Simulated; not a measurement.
def2 core potentials replace the inner electrons of Sn.

Cartesian coordinates (Å):
```xyz
21

Sn     0.6289     0.0330     0.1081
Sn     0.7305    -2.4818    -2.2279
Sn    -1.6684    -0.0468    -2.4435
Sn    -1.8146    -2.3791     0.0616
O      1.6986    -1.2359    -1.0115
O     -0.5137     1.0096    -1.2138
O     -0.6467    -1.1454     1.1005
O     -2.7619    -1.2073    -1.2450
O     -0.5523    -3.4527    -1.0489
O     -0.4171    -1.3040    -3.3565
H      1.7462    -3.5094    -3.1247
H     -2.5951     0.8941    -3.5147
H     -2.8573    -3.3222     1.0179
C      1.7723     1.3733     1.3672
C      0.9495     2.5622     1.7349
C      0.4183     2.7792     2.9435
H      2.6593     1.6289     0.7680
H      2.0814     0.7773     2.2382
H      0.7608     3.2830     0.9303
H      0.5676     2.0771     3.7707
H     -0.1863     3.6668     3.1456
```
Charge 0, multiplicity 1.

**Question.** Give the LUMO, HOMO–LUMO gap, HOMO, total energy and dipole moment at the level CAM-B3LYP-D3(BJ)/def2-SVP // B3LYP-D3(BJ)/def2-SVP.

**Answer.** 
```yaml
LUMO: -0.78 eV
HOMO–LUMO gap: 7.77 eV
HOMO: -8.55 eV
total_energy: -1427.1085 Ha
dipole_moment: 1.27 D
```
